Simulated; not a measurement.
All-electron atom: Yb4+ in [Xe] 4f12.

Calculated with a radial shooting solver on a logarithmic mesh with Libxc functionals: scalar-relativistic Kohn-Sham, BP86, spin-polarised, spherical densities, finite nucleus; open shells are filled with parallel spins first (spin-orbit coupling, left out, can overturn this in heavy ions); Fermi nuclear charge, rms radius 5.3108 fm.

Energy parts (Ry):
total: -28113.2429
kinetic: 30630.2733
electron-nucleus: -68927.4438
Hartree: 10769.2470
exchange-correlation: -585.3194

Orbitals (lengths in bohr, moments of r in powers of bohr; <r^-3> diverges for s and p1/2; r(max) is where P^2 peaks):
orbital  occ.  eigenvalue (Ry)   r(max)   <1/r>  <r^-3>      <r>
1s down     1        -4504.768  0.01237   80.62       -  0.01966
1s up       1        -4504.768  0.01237   80.62       -  0.01966
2s up       1        -766.6895  0.07058   18.80       -  0.08334
2s down     1        -766.6876  0.07058   18.80       -  0.08334
2p up       3        -676.3179  0.05755   17.26   15980  0.07414
2p down     3        -676.3164  0.05755   17.26   15980  0.07414
3s up       1        -176.1544   0.1995   6.944       -   0.2168
3s down     1        -176.0826   0.1994   6.946       -   0.2167
3p up       3        -148.9012   0.1966   6.464    3483   0.2163
3p down     3        -148.8295   0.1966   6.466    3485   0.2162
3d up       5        -115.6647   0.1603   6.121   457.6   0.1961
3d down     5        -115.6100   0.1603   6.123   457.9   0.1961
4s up       1        -38.06380   0.4548   2.941       -   0.4870
4s down     1        -37.92030   0.4548   2.940       -   0.4871
4p up       3        -29.09302   0.4758   2.686   795.7   0.5167
4p down     3        -28.95267   0.4758   2.685   794.9   0.5168
4d up       5        -17.27251   0.4899   2.381   88.54   0.5563
4d down     5        -17.13557   0.4899   2.379   88.38   0.5567
5s up       1         -7.64732    1.049   1.146       -    1.160
5s down     1         -7.58676    1.052   1.141       -    1.164
5p up       3         -5.44035    1.186  0.9757   114.7    1.338
5p down     3         -5.39655    1.190  0.9703   113.0    1.344
4f up       7         -4.26805   0.4761   1.849   13.77   0.6939
4f down     5         -4.14287   0.4768   1.839   13.65   0.7000
5d up       0         -2.83699    1.545  0.7004   7.542    1.818
5d down     0         -2.81678    1.554  0.6954   7.386    1.829
6s up       0         -2.49663    2.451  0.4884       -    2.647
6s down     0         -2.48712    2.460  0.4869       -    2.655

The highest occupied level is 4f down at -56.367 eV. The electron density at the nucleus is 1.086e+06 e/bohr^3 (large components only). Summed over all electrons, <r^2> = 29.49 bohr^2, which gives a Langevin (diamagnetic) susceptibility term of -23.4 x 10^-6 cm^3/mol. Spin moment in Bohr magnetons: 2.

Time and hardware: the run behind this took 0.31 s of wall time on one thread (processor not recorded).
